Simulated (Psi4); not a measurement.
C2H6Al2Cl4, singlet, geometry from GFN2-xTB (such geometries of metal compounds can be far from the true shape), with bond 13-2 at 1.3 times its length; BLYP/STO-3G in Psi4 1.11.

Input for Psi4:
```
memory 2 GB

molecule mol {
0 1
  Al    1.283550   -0.004052   -0.042935
  Al   -1.283276    0.004306   -0.050425
  C     0.006880    1.757586   -0.396576
  H     0.871976    2.304267    0.019710
  H    -0.857052    2.309897    0.014665
  H     0.010706    1.969507   -1.471528
  Cl    1.905675   -0.011358    1.886968
  Cl    2.567162   -0.003927   -1.610954
  C    -0.004531   -1.755395   -0.406197
  H    -0.872040   -2.304326    0.002028
  H     0.856989   -2.309956    0.007073
  H    -0.002062   -1.961446   -1.482294
  Cl   -2.106711    0.000123    2.453687
  Cl   -2.557689    0.012760   -1.625907
}

set basis sto-3g
set reference rks
set dft_nuclear_scheme becke

energy('blyp')
print_variables()
```

### Question
Predict the main parts of the log of this Psi4 run.

### Answer

```
   => Loading Basis Set <=

    Name: STO-3G
    Role: ORBITAL
    Keyword: BASIS

         ---------------------------------------------------------
                                   SCF
               by Justin Turney, Rob Parrish, Andy Simmonett
                          and Daniel G. A. Smith
                              RKS Reference
         ---------------------------------------------------------

  ==> Geometry <==

    Molecular point group: c1
    Full point group: C1

    Geometry (in Angstrom), charge = 0, multiplicity = 1:

       Center              X                  Y                   Z               Mass
    ------------   -----------------  -----------------  -----------------  -----------------
         AL           1.313273119998    -0.003860631059    -0.147957541890    26.981538530000
         AL          -1.253552880002     0.004497368941    -0.155447541890    26.981538530000
         C            0.036603119998     1.757777368941    -0.501598541890    12.000000000000
         H            0.901699119998     2.304458368941    -0.085312541890     1.007825032230
         H           -0.827328880002     2.310088368941    -0.090357541890     1.007825032230
         H            0.040429119998     1.969698368941    -1.576550541890     1.007825032230
         CL           1.935398119998    -0.011166631059     1.781945458110    34.968852682000
         CL           2.596885119998    -0.003735631059    -1.715976541890    34.968852682000
         C            0.025192119998    -1.755203631059    -0.511219541890    12.000000000000
         H           -0.842316880002    -2.304134631059    -0.102994541890     1.007825032230
         H            0.886712119998    -2.309764631059    -0.097949541890     1.007825032230
         H            0.027661119998    -1.961254631059    -1.587316541890     1.007825032230
         CL          -2.076987880002     0.000314368941     2.348664458110    34.968852682000
         CL          -2.527965880002     0.012951368941    -1.730929541890    34.968852682000

  Running in c1 symmetry.

  Rotational constants: A =      0.02725  B =      0.01783  C =      0.01242 [cm^-1]
  Rotational constants: A =    817.07574  B =    534.60447  C =    372.34982 [MHz]
  Nuclear repulsion =  883.129546429184416

  Charge       = 0
  Multiplicity = 1
  Electrons    = 112
  Nalpha       = 56
  Nbeta        = 56

  ==> Algorithm <==

  SCF Algorithm Type is DF.
  DIIS enabled.
  MOM disabled.
  Fractional occupation disabled.
  Guess Type is SAD.
  Energy threshold   = 1.00e-06
  Density threshold  = 1.00e-06
  Integral threshold = 1.00e-12

  ==> Primary Basis <==

  Basis Set: STO-3G
    Blend: STO-3G
    Number of shells: 42
    Number of basis functions: 70
    Number of Cartesian functions: 70
    Spherical Harmonics?: true
    Max angular momentum: 1

  ==> DFT Potential <==

   => LibXC <=

    Version 7.1.2
    S. Lehtola, C. Steigemann, M. J. T. Oliveira, and M. A. L. Marques,  SoftwareX 7, 1–5 (2018) (10.1016/j.softx.2017.11.002)

   => Composite Functional: BLYP <=

    BLYP GGA Exchange-Correlation Functional

    P.J. Stephens et. al., J. Phys. Chem., 98, 11623-11627, 1994
    B. Miehlich et. al., Chem. Phys. Lett., 157(3), 200-206 1989

    Deriv               =              1
    GGA                 =           TRUE
    Meta                =          FALSE

    Exchange Hybrid     =          FALSE
    MP2 Hybrid          =          FALSE

   => Exchange Functionals <=

    1.0000     XC_GGA_X_B88

   => Correlation Functionals <=

    1.0000     XC_GGA_C_LYP

   => LibXC Density Thresholds  <==

    XC_GGA_C_LYP:  1.00E-14
    XC_GGA_X_B88:  1.00E-15

   => Molecular Quadrature <=

    Radial Scheme          =       TREUTLER
    Pruning Scheme         =           NONE
    Nuclear Scheme         =          BECKE

    Blocking Scheme        =         OCTREE
    BS radius alpha        =              1
    Pruning alpha          =              1
[...]
  Using in-core AOs.

  ==> MemDFJK: Density-Fitted J/K Matrices <==

    J tasked:                   Yes
    K tasked:                    No
    wK tasked:                   No
    Algorithm:                 Core
    Schwarz Cutoff:           1E-12
    Mask sparsity (%):      15.1837
    Fitting Condition:        1E-10

   => Auxiliary Basis Set <=

  Basis Set: (STO-3G AUX)
    Blend: DEF2-UNIVERSAL-JKFIT
    Number of shells: 314
    Number of basis functions: 1026
    Number of Cartesian functions: 1228
    Spherical Harmonics?: true
    Max angular momentum: 4

  Minimum eigenvalue in the overlap matrix is 2.4133448547E-01.
  Reciprocal condition number of the overlap matrix is 1.0109780707E-01.
    Using symmetric orthogonalization.

  ==> Pre-Iterations <==

  SCF Guess: Superposition of Atomic Densities via on-the-fly atomic UHF (no occupation information).

   -------------------------
    Irrep   Nso     Nmo
   -------------------------
     A         70      70
   -------------------------
    Total      70      70
   -------------------------

  ==> Iterations <==

                           Total Energy        Delta E     RMS |[F,P]|

   @DF-RKS iter SAD: -2375.72699203052753   -2.37573e+03   0.00000e+00
   @DF-RKS iter   1: -2378.26426962668120   -2.53728e+00   8.32123e-03 DIIS/ADIIS
   @DF-RKS iter   2: -2375.27197945119951    2.99229e+00   2.78373e-02 DIIS/ADIIS
   @DF-RKS iter   3: -2378.48774142554066   -3.21576e+00   5.36144e-03 DIIS/ADIIS
   @DF-RKS iter   4: -2378.57175988014933   -8.40185e-02   2.30883e-03 DIIS/ADIIS
   @DF-RKS iter   5: -2378.60641182384052   -3.46519e-02   2.49527e-04 DIIS/ADIIS
   @DF-RKS iter   6: -2378.60658238301585   -1.70559e-04   1.65556e-04 DIIS/ADIIS
   @DF-RKS iter   7: -2378.60669445528902   -1.12072e-04   2.11871e-05 DIIS
   @DF-RKS iter   8: -2378.60669726140941   -2.80612e-06   2.61432e-06 DIIS
   @DF-RKS iter   9: -2378.60669729544315   -3.40337e-08   6.08479e-07 DIIS
  Energy and wave function converged.

  ==> Post-Iterations <==

   Electrons on quadrature grid:
      Ntotal   =  111.9999848617 ; deviation = -1.514e-05

    Orbital Energies [Eh]
    ---------------------

    Doubly Occupied:

[...]
    Virtual:

[...]
    Final Occupation by Irrep:
              A
    DOCC [    56 ]
    NA   [    56 ]
    NB   [    56 ]

  @DF-RKS Final Energy: -2378.60669729544315

   => Energetics <=

    Nuclear Repulsion Energy =            883.1295464291844155
    One-Electron Energy =               -5055.4665519463833334
    Two-Electron Energy =                1956.7914696097416254
    DFT Exchange-Correlation Energy =    -163.0611613879852939
    Empirical Dispersion Energy =           0.0000000000000000
    VV10 Nonlocal Energy =                  0.0000000000000000
    Total Energy =                      -2378.6066972954431549

Computation Completed

Properties will be evaluated at   0.000000,   0.000000,   0.000000 [a0]

Properties computed using the SCF density matrix

 Multipole Moments:

 ------------------------------------------------------------------------------------
     Multipole            Electronic (a.u.)      Nuclear  (a.u.)        Total (a.u.)
 ------------------------------------------------------------------------------------

 L = 1.  Multiply by 2.5417464519 to convert [e a0] to [Debye]
 Dipole X            :          0.1013183            0.1863108            0.2876291
 Dipole Y            :         -0.0074024            0.0094303            0.0020279
 Dipole Z            :          2.5815389           -3.6635944           -1.0820556
 Magnitude           :                                                    1.1196334

 ------------------------------------------------------------------------------------

  Variable Map:
  ----------------------------------------------------------------------------
[...]
  Array Variable Map:
  ----------------------------------------------------------------------------
[...]
[...]
```
